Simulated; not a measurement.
Results of a calculation; reference values are marked as such.
As III, 31 electrons, occupied as [Ar] 3d10 4s2 4p1 (the NIST ground configuration).

Level of theory: Dirac Kohn-Sham, PBE, spin-unpolarised, spherical densities, point nucleus; open shells fill j = l - 1/2 first (a radial shooting solver on a logarithmic mesh with Libxc functionals).

Energy parts (Ry):
total: -4519.88566
kinetic: 4622.03601
electron-nucleus: -10862.94286
Hartree: 1887.29716
exchange-correlation: -166.27598

Orbitals (lengths in bohr, moments of r in powers of bohr; r(max) is where P^2 peaks; r(90%) holds 90 % of the orbital's charge):
orbital,occ.,eigenvalue (Ry),r(90%),r(max),small-component weight
1s1/2,2,-862.6851,0.0813,0.02973,1.43e-02
2s1/2,2,-110.7979,0.314,0.1701,2.78e-03
2p1/2,2,-99.15719,0.286,0.1342,2.77e-03
2p3/2,4,-96.46956,0.291,0.1373,2.72e-03
3s1/2,2,-15.54499,0.893,0.5218,6.49e-04
3p1/2,2,-11.63367,0.936,0.5154,5.98e-04
3p3/2,4,-11.26435,0.952,0.5239,5.82e-04
3d3/2,4,-4.57682,1.13,0.4752,4.57e-04
3d5/2,6,-4.52307,1.13,0.4780,4.52e-04
4s1/2,2,-2.45397,2.67,1.567,9.34e-05
4p1/2,1,-1.68244,3.18,1.805,6.83e-05
4p3/2,0,-1.65301,3.23,1.833,6.67e-05
4d3/2,0,-0.73040,5.18,2.875,2.94e-05
4d5/2,0,-0.72836,5.20,2.886,2.93e-05
5s1/2,0,-0.78285,6.18,4.041,2.43e-05

The highest occupied level is 4p1/2 at -22.891 eV. Summed over all electrons, <r^2> = 22.21 bohr^2, which gives a Langevin (diamagnetic) susceptibility term of -17.6 x 10^-6 cm^3/mol.

The calculation behind this took 0.13 s (wall time) on one thread (processor not recorded).
